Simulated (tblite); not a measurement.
Record of a relaxation.

Compound: C5H6O2Se.
Numbering: `[O:1]=[CH:2][O:3]/[CH:4]=[C:5]1/[CH2:6][CH2:7][Se:8]1` (hydrogens: H9 on C2; H10 on C4; H11, H12 on C6; H13, H14 on C7)

Computed with GFN2-xTB (tblite), gas phase: L-BFGS steps from a force-field or distance-geometry start until the largest atomic force falls under 0.01 eV/Å. 7 of its 70 geometries are shown.

Step 0: E = -680.4351 eV, largest atomic force 2.827 eV/Å
```
atom  x, y, z in Å  |  force x, y, z in eV/Å
O1      2.240    0.502   -0.987    0.852  -0.275   2.681
C2      2.765    0.421    0.123   -2.128  -0.752  -1.369
O3      2.197   -0.227    1.233    0.927   0.939  -1.997
C4      0.924   -0.795    1.064    0.925  -0.508   0.320
C5     -0.140   -0.101    0.733   -0.594   0.304   0.326
C6     -1.560   -0.526    0.506    0.602  -1.658  -0.335
C7     -1.953    0.687   -0.300   -2.157  -0.086   0.311
Se8    -0.456    1.740    0.331    0.631   0.266  -0.249
H9      3.760    0.860    0.271   -0.237  -0.324   0.731
H10     0.880   -1.883    1.264    0.169   0.746  -0.125
H11    -2.143   -0.665    1.437    0.394   0.040  -0.450
H12    -1.586   -1.465   -0.111   -0.226   0.513   0.740
H13    -1.968    0.414   -1.362    0.088   0.647   0.147
H14    -2.961    1.037    0.055    0.754   0.149  -0.729
```

Step 12: E = -680.8950 eV, largest atomic force 0.133 eV/Å
```
atom  x, y, z in Å  |  force x, y, z in eV/Å
O1      2.195    0.534   -0.958   -0.076   0.079  -0.018
C2      2.714    0.406    0.109   -0.024   0.006   0.048
O3      2.219   -0.217    1.171    0.066   0.008   0.021
C4      0.947   -0.780    1.072    0.081  -0.035  -0.031
C5     -0.137   -0.107    0.720    0.033   0.037   0.013
C6     -1.542   -0.571    0.495    0.036  -0.061  -0.048
C7     -2.017    0.660   -0.282   -0.007   0.117   0.006
Se8    -0.415    1.723    0.243    0.017  -0.118  -0.058
H9      3.714    0.790    0.365    0.052  -0.010   0.030
H10     0.951   -1.842    1.285   -0.071   0.028   0.051
H11    -2.078   -0.702    1.436   -0.002   0.072   0.018
H12    -1.597   -1.511   -0.052   -0.068  -0.043  -0.091
H13    -1.983    0.530   -1.363   -0.064  -0.074   0.015
H14    -2.971    1.089    0.015    0.026  -0.005   0.044
```

Step 23: E = -680.9830 eV, largest atomic force 0.205 eV/Å
```
atom  x, y, z in Å  |  force x, y, z in eV/Å
O1      2.118    0.822   -0.803    0.109  -0.001  -0.031
C2      2.707    0.461    0.179    0.114   0.028   0.024
O3      2.261   -0.337    1.134    0.059   0.068  -0.062
C4      0.960   -0.813    1.083    0.097  -0.095  -0.153
C5     -0.083   -0.175    0.559   -0.075  -0.008   0.103
C6     -1.522   -0.588    0.448   -0.134   0.048   0.002
C7     -2.030    0.651   -0.291    0.025   0.176   0.009
Se8    -0.303    1.608   -0.048   -0.096  -0.026  -0.138
H9      3.750    0.742    0.396   -0.008  -0.008   0.100
H10     0.922   -1.821    1.470   -0.152  -0.027   0.023
H11    -1.987   -0.678    1.430    0.021  -0.043   0.090
H12    -1.710   -1.513   -0.094    0.165  -0.116  -0.010
H13    -2.196    0.495   -1.356   -0.052  -0.046   0.011
H14    -2.887    1.145    0.153   -0.072   0.051   0.031
```

Step 34: E = -681.0635 eV, largest atomic force 0.330 eV/Å
```
atom  x, y, z in Å  |  force x, y, z in eV/Å
O1      2.276    1.053   -0.691   -0.045  -0.091   0.086
C2      2.777    0.491    0.248    0.103   0.105  -0.032
O3      2.278   -0.442    1.023    0.066   0.033   0.129
C4      0.951   -0.833    0.984   -0.010   0.100  -0.028
C5     -0.074   -0.179    0.444   -0.114  -0.169   0.120
C6     -1.521   -0.587    0.456   -0.188   0.078  -0.064
C7     -2.090    0.642   -0.277   -0.004  -0.100  -0.046
Se8    -0.287    1.469   -0.432   -0.091   0.259  -0.184
H9      3.806    0.705    0.582    0.087  -0.065  -0.002
H10     0.806   -1.751    1.536    0.058  -0.082  -0.052
H11    -1.938   -0.703    1.460    0.121  -0.038  -0.090
H12    -1.669   -1.518   -0.096   -0.102   0.021   0.083
H13    -2.504    0.417   -1.259    0.001  -0.008   0.014
H14    -2.812    1.235    0.281    0.117  -0.043   0.067
```

Step 46: E = -681.0955 eV, largest atomic force 0.043 eV/Å
```
atom  x, y, z in Å  |  force x, y, z in eV/Å
O1      2.309    1.124   -0.602   -0.004   0.007   0.029
C2      2.813    0.508    0.299   -0.010  -0.007  -0.030
O3      2.281   -0.426    1.051   -0.022   0.016  -0.023
C4      0.947   -0.805    0.967   -0.011  -0.006   0.017
C5     -0.078   -0.192    0.382   -0.001   0.037   0.021
C6     -1.528   -0.594    0.433    0.016   0.000  -0.009
C7     -2.114    0.625   -0.288    0.004   0.009  -0.003
Se8    -0.310    1.417   -0.597   -0.023  -0.016  -0.002
H9      3.863    0.650    0.608    0.008  -0.019  -0.002
H10     0.802   -1.728    1.514    0.008  -0.005   0.015
H11    -1.889   -0.702    1.457   -0.005  -0.005  -0.012
H12    -1.720   -1.532   -0.090    0.015  -0.004  -0.013
H13    -2.636    0.401   -1.216    0.011  -0.009   0.016
H14    -2.740    1.255    0.339    0.016   0.001  -0.004
```

Step 58: E = -681.0986 eV, largest atomic force 0.035 eV/Å
```
atom  x, y, z in Å  |  force x, y, z in eV/Å
O1      2.298    1.187   -0.544    0.031  -0.003   0.002
C2      2.814    0.510    0.304    0.005   0.009   0.013
O3      2.283   -0.436    1.039    0.011  -0.013  -0.009
C4      0.942   -0.795    0.979    0.000   0.021   0.016
C5     -0.080   -0.184    0.385    0.007   0.014  -0.006
C6     -1.526   -0.597    0.429   -0.011  -0.004  -0.016
C7     -2.116    0.620   -0.293   -0.010   0.001  -0.004
Se8    -0.314    1.388   -0.651   -0.001   0.007   0.000
H9      3.880    0.604    0.578   -0.004  -0.008  -0.017
H10     0.792   -1.703    1.549   -0.003  -0.003   0.011
H11    -1.900   -0.727    1.446    0.001   0.009  -0.001
H12    -1.696   -1.528   -0.112   -0.008  -0.025  -0.015
H13    -2.674    0.391   -1.198    0.009   0.007   0.033
H14    -2.705    1.270    0.349   -0.028  -0.011  -0.009
```

Step 69: E = -681.0996 eV, largest atomic force 0.009 eV/Å
```
atom  x, y, z in Å  |  force x, y, z in eV/Å
O1      2.304    1.206   -0.527   -0.005   0.001  -0.003
C2      2.822    0.507    0.301   -0.001   0.002   0.007
O3      2.285   -0.436    1.037    0.001  -0.002   0.000
C4      0.940   -0.782    0.990   -0.001   0.000  -0.001
C5     -0.082   -0.177    0.390    0.003  -0.002  -0.002
C6     -1.526   -0.599    0.424    0.004   0.001   0.000
C7     -2.121    0.618   -0.293    0.001  -0.001   0.000
Se8    -0.320    1.393   -0.649   -0.001   0.008  -0.003
H9      3.896    0.572    0.552   -0.001  -0.005  -0.001
H10     0.788   -1.684    1.569   -0.005   0.000  -0.003
H11    -1.905   -0.739    1.438    0.002   0.001   0.000
H12    -1.687   -1.528   -0.125    0.003  -0.001   0.004
H13    -2.677    0.390   -1.199    0.003  -0.004   0.003
H14    -2.717    1.261    0.349   -0.001   0.001  -0.001
```

**Question.** Summarise the path.

**Answer.** The energy falls by 0.6645 eV from step 0 to step 69; nine tenths of that is first reached at step 30. It falls at every step. The largest force goes from 2.827 to 0.009 eV/Å. Among the bonds C2–O3 changes most, from 1.405 to 1.311 Å; the atoms move by 0.481 Å rms after alignment.

**Question.** Follow the three bonds and two angles with the largest change from start to end.

**Answer.** 
| step | E above end (eV) | largest force (eV/Å) | C2–O3 (Å) | C7–Se8 (Å) | C7–H14 (Å) | O3–C2–H9 (°) | O3–C4–C5 (°) |
| --- | --- | --- | --- | --- | --- | --- | --- |
| 0 | 0.6645 | 2.827 | 1.405 | 1.936 | 1.125 | 116.4 | 123.5 |
| 3 | 0.3075 | 0.743 | 1.325 | 1.993 | 1.080 | 113.7 | 123.3 |
| 6 | 0.2260 | 0.198 | 1.331 | 1.994 | 1.090 | 107.9 | 124.9 |
| 9 | 0.2120 | 0.201 | 1.326 | 1.979 | 1.086 | 107.9 | 124.5 |
| 12 | 0.2046 | 0.133 | 1.327 | 1.993 | 1.088 | 108.5 | 124.1 |
| 15 | 0.1891 | 0.301 | 1.328 | 2.004 | 1.091 | 108.8 | 123.2 |
| 18 | 0.1603 | 0.323 | 1.324 | 1.978 | 1.089 | 108.5 | 123.8 |
| 21 | 0.1294 | 0.230 | 1.322 | 1.980 | 1.084 | 108.8 | 125.6 |
| 24 | 0.1087 | 0.243 | 1.321 | 1.991 | 1.086 | 109.5 | 126.0 |
| 27 | 0.0847 | 0.273 | 1.319 | 1.981 | 1.089 | 109.4 | 126.9 |
| 30 | 0.0633 | 0.223 | 1.320 | 1.989 | 1.086 | 109.2 | 127.5 |
| 33 | 0.0444 | 0.257 | 1.315 | 1.992 | 1.087 | 108.8 | 127.6 |
| 36 | 0.0209 | 0.476 | 1.308 | 1.985 | 1.088 | 106.9 | 128.4 |
| 39 | 0.0090 | 0.107 | 1.313 | 1.995 | 1.087 | 107.5 | 128.8 |
| 42 | 0.0055 | 0.066 | 1.312 | 1.993 | 1.087 | 108.1 | 129.4 |
| 45 | 0.0043 | 0.044 | 1.312 | 1.994 | 1.087 | 108.4 | 129.8 |
| 48 | 0.0035 | 0.071 | 1.312 | 1.993 | 1.088 | 108.5 | 129.7 |
| 51 | 0.0024 | 0.047 | 1.312 | 1.991 | 1.087 | 108.5 | 129.8 |
| 54 | 0.0016 | 0.030 | 1.311 | 1.992 | 1.087 | 108.4 | 130.0 |
| 57 | 0.0013 | 0.033 | 1.311 | 1.992 | 1.087 | 108.3 | 129.9 |
| 60 | 0.0006 | 0.033 | 1.311 | 1.991 | 1.087 | 108.1 | 130.0 |
| 63 | 0.0002 | 0.020 | 1.311 | 1.993 | 1.087 | 108.2 | 130.1 |
| 66 | 0.0001 | 0.013 | 1.311 | 1.992 | 1.087 | 108.3 | 130.1 |
| 69 | 0.0000 | 0.009 | 1.311 | 1.992 | 1.087 | 108.3 | 130.2 |

The cost below is that of the whole relaxation. On one thread, Intel Xeon (x86_64), no GPU, shared host, this took 0.73 s of wall time.
